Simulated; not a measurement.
Problem. Name a neutral molecule of C, F and H with LUMO energy (PBE0/def2-TZVPP) between 1.20 and 1.50 eV and size of the dipole moment (PBE/def2-TZVPP) between 0.30 and 0.60 D (PBE0-D4/def2-TZVP geometry).

Solution. `FCC(CF)C(F)F` (1.26 eV, 0.38 D); `C#CF` (1.29 eV, 0.38 D); `CC(F)C(F)(F)CF` (1.36 eV, 0.51 D). Other molecules can fit too; these were computed, each in one conformer that needn't be the lowest.

Wall-clock times of runs on species here: PBE0-D4/def2-TZVP vibrational analysis (2 runs), 20 s to 3.1 min each. They ran on 2 threads of AMD EPYC 7R13, plus one NVIDIA H100 GPU for one of the runs. Shared hosts and GPUs; development build.
